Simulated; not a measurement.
Consider the isomerisation: `C=[C](C)[GeH2][F]` → `C/[C]([GeH3])=C\F`.

Isolated molecules relaxed with PBE0-D4/def2-TZVP; ΔE leaves out vibrations. CCSD(T)/CBS adds triple-zeta CCSD(T) − MP2 to the extrapolated MP2 energy (def2 sets, frozen cores). DFT in def2-TZVPP. For Ge outer-core shells are correlated without core-valence functions, which leaves a few kJ/mol of doubt a bond. Scalar relativity is left out up to krypton. One conformer a species, not always the lowest.

`C=[C](C)[GeH2][F]`:

Cartesian coordinates in Å:
```
C 1.331 0.863 0.091
C 0.322 -0.001 0.047
C 0.485 -1.474 0.251
Ge -1.457 0.686 -0.299
F -1.289 2.415 -0.468
H 2.349 0.528 0.281
H 1.182 1.926 -0.060
H -0.103 -1.827 1.104
H 0.143 -2.039 -0.622
H 1.531 -1.734 0.432
H -2.059 0.189 -1.625
H -2.436 0.468 0.869
```

`C/[C]([GeH3])=C\F`:

Cartesian coordinates in Å:
```
C -1.173 0.691 0.713
C -0.195 0.045 -0.217
Ge 1.503 -0.599 0.467
C -0.423 -0.117 -1.510
F -1.559 0.286 -2.102
H -0.733 1.571 1.191
H -2.080 1.003 0.193
H -1.458 0.005 1.516
H 2.287 0.565 1.099
H 1.260 -1.661 1.555
H 2.319 -1.211 -0.682
H 0.252 -0.577 -2.223
```

| level | ΔE (kcal/mol) |
| --- | --- |
| PBE-D4 | 27.2 |
| ωB97M-V | 29.7 |
| MP2/def2-TZVPP | 32.4 |
| SCS-MP2/def2-TZVPP | 32.4 |
| CCSD/def2-TZVPP | 31.0 |
| CCSD(T)/def2-TZVPP | 30.7 |
| HF/CBS(def2) | 33.0 |
| CCSD/CBS(def2) | 31.4 |

Problem. What does CCSD(T)/CBS give? (Estimate.)

Solution. The program gave: +31.0 kcal/mol. The listed levels differ from it by -3.8, -1.3, 1.4, 1.4, 0.0, -0.3, 2.0, 0.4 kcal/mol.

Largest T1 diagnostic among the species: 0.012.

From PBE to PBE0 (25 % exact exchange), in def2-TZVPP and without D4, ΔE moves by +1.0 kcal/mol.

CCSD(T)/CBS has its own doubt, a few kJ/mol and more with outer-core shells, so smaller differences from it don't rank the levels.

Wall times of runs on species here (12 atoms): PBE-D4/def2-TZVPP single point (2 runs), 3 to 3.1 s each; PBE0-D4/def2-TZVPP single point (2 runs), 3.7 to 4 s each; wB97M-V/def2-TZVPP single point (2 runs), 14 to 15 s each; PBE0-D4/def2-TZVP relaxation (2 runs), 28 to 83 s each; CCSD(T)/def2-TZVPP single point (2 runs), 5.8 to 6.5 min each. They ran on 4 threads of Arm Neoverse V1. The hosts were shared with other jobs. The program was a development build.
